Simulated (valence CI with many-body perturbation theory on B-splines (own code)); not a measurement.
## Cn97+: electric-dipole lines

Calculated by relativistic CI+MBPT: five valence electrons over a frozen Dirac-Fock core [Ne], radial functions for each j: 9 s, 9 p, 8 d, 6 f, 3 g, 1 h, with the one-electron correlation potential Σ1 (screened to all orders), the two-electron term Σ2, the three-electron term Σ3, Breit, model QED; selected single and double excitations, second order for the rest (own B-spline code, finite nucleus).

The last digits are not significant, and no measured levels were compared; by estimate large intervals hold to a few tenths of a per cent, small ones and those within an open d or f shell to about a per cent. Among the levels kept, up to 620 cm⁻¹ of a level comes from second order outside the variational space, and about a tenth of that is noise between levels of different J, which matters for small intervals. The start configuration was taken from a lighter ion of the sequence.

Lines 151 to 200 of 224 in falling wavelength, among levels below 4493.3 eV, chosen from the strongest by gf and those to the six lowest levels. Wavelengths and rates use the calculated energies. Electric multipoles are in the length gauge, E1 and E2 with the static RPA response of the core. Weak lines are less certain than strong ones. Lines between different terms over intervals too small for the method are left out, as are lines whose strength nearly cancels. The highest levels of a list are the least certain.

Levels are named by their leading jj configuration (3d3/2^4 stands for four electrons in 3d with j = 3/2), which in mixed levels can hold well under half, so a name can repeat and another be missing. Letters in brackets count levels of one name in rising energy.

| λ vac (Å) | Upper | Lower | A (s⁻¹) | log gf | Branch % |
| --- | --- | --- | --- | --- | --- |
| 12.48 | (3s 3p1/2^2 3p3/2 3d5/2) J=7/2 [b] | (3s 3p1/2^2 3p3/2^2) J=5/2 | 1.47e+12 | -0.56 | 3.0 |
| 12.46 | (3s^2 3p1/2 3d3/2 3d5/2) J=3/2 [a] | (3s^2 3p1/2 3p3/2 3d3/2) J=3/2 [a] | 4.51e+11 | -1.38 | 5.7 |
| 12.29 | (3s^2 3p1/2 3p3/2 3d5/2) J=3/2 [b] | (3s^2 3p1/2 3p3/2^2) J=3/2 | 2.91e+09 | -3.58 | 0.1 |
| 12.28 | (3s^2 3p1/2 3d3/2 3d5/2) J=5/2 [a] | (3s 3p1/2^2 3p3/2^2) J=5/2 | 1.13e+11 | -1.82 | 1.8 |
| 12.25 | (3s^2 3p1/2 3p3/2 3d5/2) J=1/2 | (3s^2 3p1/2 3p3/2^2) J=3/2 | 3.99e+11 | -1.75 | 8.4 |
| 12.25 | (3s^2 3p1/2 3d3/2 3d5/2) J=7/2 [a] | (3s 3p1/2^2 3p3/2^2) J=5/2 | 1.26e+11 | -1.65 | 1.7 |
| 12.14 | (3s 3p1/2^2 3p3/2 3d5/2) J=3/2 [b] | (3s 3p1/2^2 3p3/2^2) J=5/2 | 1.63e+11 | -1.84 | 0.5 |
| 11.34 | (3s 3p1/2^2 3d3/2^2) J=3/2 | (3s^2 3p1/2 3p3/2^2) J=1/2 | 4.51e+07 | -5.46 | 0.0 |
| 11.06 | (3s 3p1/2^2 3d3/2^2) J=3/2 | (3s^2 3p1/2 3p3/2^2) J=5/2 | 5.26e+07 | -5.41 | 0.0 |
| 10.90 | (3s 3p1/2^2 3d3/2^2) J=3/2 | (3s^2 3p1/2 3p3/2^2) J=3/2 | 3.58e+06 | -6.59 | 0.0 |
| 10.88 | (3s 3p1/2^2 3d3/2^2) J=5/2 | (3s^2 3p1/2 3p3/2^2) J=5/2 | 4.51e+07 | -5.32 | 0.0 |
| 10.78 | (3s 3p1/2^2 3d3/2^2) J=1/2 | (3s^2 3p1/2 3p3/2^2) J=1/2 | 1.50e+07 | -6.28 | 0.0 |
| 10.73 | (3s 3p1/2^2 3d3/2^2) J=5/2 | (3s^2 3p1/2 3p3/2^2) J=3/2 | 2.77e+08 | -4.54 | 0.1 |
| 10.38 | (3s 3p1/2^2 3d3/2^2) J=1/2 | (3s^2 3p1/2 3p3/2^2) J=3/2 | 7.48e+07 | -5.62 | 0.0 |
| 6.214 | (3s^2 3p1/2 3p3/2^2) J=3/2 | (3s^2 3p1/2^2 3d5/2) J=5/2 | 3.21e+07 | -6.13 | 0.0 |
| 6.164 | (3s^2 3p1/2 3p3/2^2) J=5/2 | (3s^2 3p1/2^2 3d5/2) J=5/2 | 2.95e+09 | -4.00 | 2.1 |
| 4.837 | (3s^2 3p1/2 3p3/2^2) J=3/2 | (3s^2 3p1/2^2 3d3/2) J=3/2 | 1.27e+08 | -5.75 | 0.1 |
| 4.807 | (3s^2 3p1/2 3p3/2^2) J=5/2 | (3s^2 3p1/2^2 3d3/2) J=3/2 | 7.22e+10 | -2.82 | 50.8 |
| 4.755 | (3s^2 3p1/2 3p3/2^2) J=1/2 | (3s^2 3p1/2^2 3d3/2) J=3/2 | 8.48e+09 | -4.24 | 6.2 |
| 4.550 | (3s 3p1/2^2 3p3/2 3d3/2) J=5/2 [a] | (3s^2 3p1/2^2 3d5/2) J=5/2 | 1.08e+09 | -4.70 | 0.2 |
| 4.546 | (3s 3p1/2^2 3p3/2 3d3/2) J=3/2 [a] | (3s^2 3p1/2^2 3d5/2) J=5/2 | 1.89e+09 | -4.63 | 0.0 |
| 4.518 | (3s 3p1/2^2 3p3/2 3d3/2) J=7/2 | (3s^2 3p1/2^2 3d5/2) J=5/2 | 2.50e+11 | -2.21 | 62.5 |
| 4.478 | (3s 3p1/2^2 3p3/2 3d3/2) J=3/2 [b] | (3s^2 3p1/2^2 3d5/2) J=5/2 | 2.72e+10 | -3.48 | 0.1 |
| 4.475 | (3s^2 3p1/2 3d3/2^2) J=5/2 | (3s^2 3p1/2^2 3d5/2) J=5/2 | 2.78e+10 | -3.30 | 0.2 |
| 4.400 | (3s 3p1/2^2 3p3/2 3d3/2) J=5/2 [b] | (3s^2 3p1/2^2 3d5/2) J=5/2 | 1.36e+10 | -3.63 | 0.0 |
| 4.276 | (3s^2 3p1/2 3d3/2^2) J=3/2 | (3s^2 3p1/2^2 3d5/2) J=5/2 | 2.65e+10 | -3.54 | 0.0 |
| 3.766 | (3s 3p1/2^2 3p3/2 3d3/2) J=5/2 [a] | (3s^2 3p1/2^2 3d3/2) J=3/2 | 5.84e+11 | -2.13 | 80.9 |
| 3.763 | (3s 3p1/2^2 3p3/2 3d3/2) J=3/2 [a] | (3s^2 3p1/2^2 3d3/2) J=3/2 | 3.86e+12 | -1.48 | 96.2 |
| 3.761 | (3s 3p1/2^2 3p3/2 3d5/2) J=5/2 | (3s^2 3p1/2^2 3d5/2) J=5/2 | 1.34e+13 | -0.77 | 84.5 |
| 3.758 | (3s 3p1/2^2 3p3/2^2) J=5/2 | (3s^2 3p1/2^2 3p3/2) J=3/2 | 1.81e+13 | -0.64 | 99.6 |
| 3.756 | (3s 3p1/2^2 3p3/2 3d3/2) J=1/2 [a] | (3s^2 3p1/2^2 3d3/2) J=3/2 | 6.30e+11 | -2.57 | 84.2 |
| 3.747 | (3s 3p1/2^2 3p3/2 3d5/2) J=7/2 [a] | (3s^2 3p1/2^2 3d5/2) J=5/2 | 1.66e+12 | -1.55 | 29.9 |
| 3.737 | (3s 3p1/2^2 3p3/2 3d5/2) J=3/2 [a] | (3s^2 3p1/2^2 3d5/2) J=5/2 | 9.48e+12 | -1.10 | 76.0 |
| 3.725 | (3s 3p1/2^2 3p3/2 3d5/2) J=7/2 [b] | (3s^2 3p1/2^2 3d5/2) J=5/2 | 4.63e+13 | -0.11 | 96.0 |
| 3.720 | (3s^2 3p1/2 3p3/2 3d3/2) J=3/2 [a] | (3s^2 3p1/2^2 3p3/2) J=3/2 | 1.82e+13 | -0.82 | 99.1 |
| 3.716 | (3s 3p1/2^2 3p3/2 3d3/2) J=3/2 [b] | (3s^2 3p1/2^2 3d3/2) J=3/2 | 2.27e+13 | -0.73 | 98.8 |
| 3.714 | (3s^2 3p1/2 3d3/2^2) J=5/2 | (3s^2 3p1/2^2 3d3/2) J=3/2 | 1.35e+13 | -0.78 | 98.8 |
| 3.707 | (3s^2 3p1/2 3d3/2 3d5/2) J=5/2 [a] | (3s^2 3p1/2^2 3d5/2) J=5/2 | 1.91e+12 | -1.63 | 30.2 |
| 3.706 | (3s^2 3p1/2 3p3/2 3d3/2) J=5/2 [a] | (3s^2 3p1/2^2 3p3/2) J=3/2 | 8.07e+10 | -3.00 | 43.6 |
| 3.705 | (3s 3p1/2^2 3p3/2^2) J=1/2 | (3s^2 3p1/2^2 3p3/2) J=3/2 | 2.07e+13 | -1.07 | 99.6 |
| 3.704 | (3s^2 3p1/2 3d3/2 3d5/2) J=7/2 [a] | (3s^2 3p1/2^2 3d5/2) J=5/2 | 4.06e+12 | -1.18 | 53.3 |
| 3.695 | (3s^2 3p1/2 3p3/2 3d3/2) J=1/2 [a] | (3s^2 3p1/2^2 3p3/2) J=3/2 | 4.58e+12 | -1.73 | 96.2 |
| 3.694 | (3s 3p1/2^2 3p3/2 3d5/2) J=3/2 [b] | (3s^2 3p1/2^2 3d5/2) J=5/2 | 2.71e+13 | -0.65 | 88.3 |
| 3.693 | (3s^2 3p1/2 3p3/2 3d3/2) J=3/2 [b] | (3s^2 3p1/2^2 3p3/2) J=3/2 | 2.06e+13 | -0.77 | 99.3 |
| 3.691 | (3s 3p1/2^2 3p3/2 3d3/2) J=1/2 [b] | (3s^2 3p1/2^2 3d3/2) J=3/2 | 5.64e+13 | -0.64 | 99.6 |
| 3.690 | (3s^2 3p1/2 3d3/2 3d5/2) J=5/2 [b] | (3s^2 3p1/2^2 3d5/2) J=5/2 | 1.32e+13 | -0.79 | 74.5 |
| 3.686 | (3s^2 3p1/2 3d3/2 3d5/2) J=3/2 [a] | (3s^2 3p1/2^2 3d5/2) J=5/2 | 3.92e+12 | -1.50 | 49.4 |
| 3.662 | (3s 3p1/2^2 3p3/2 3d3/2) J=5/2 [b] | (3s^2 3p1/2^2 3d3/2) J=3/2 | 2.12e+14 | 0.41 | 99.9 |
| 3.621 | (3s^2 3p1/2 3p3/2 3d3/2) J=5/2 [b] | (3s^2 3p1/2^2 3p3/2) J=3/2 | 1.87e+14 | 0.34 | 100.0 |
| 3.599 | (3s^2 3p1/2 3d3/2 3d5/2) J=5/2 [c] | (3s^2 3p1/2^2 3d5/2) J=5/2 | 3.30e+14 | 0.58 | 98.9 |

(1) How does gf follow from A for the line at 4.518 Å?

Answers

(1) gf = 1.4992 × (2J+1)_upper × A / σ², with σ = 22133002 cm⁻¹ and 2J+1 = 8: gf = 0.00612.

Run time: the run behind this took 5.3 min of wall time on one thread of Arm Neoverse N1. The host was shared, so the time is rough.
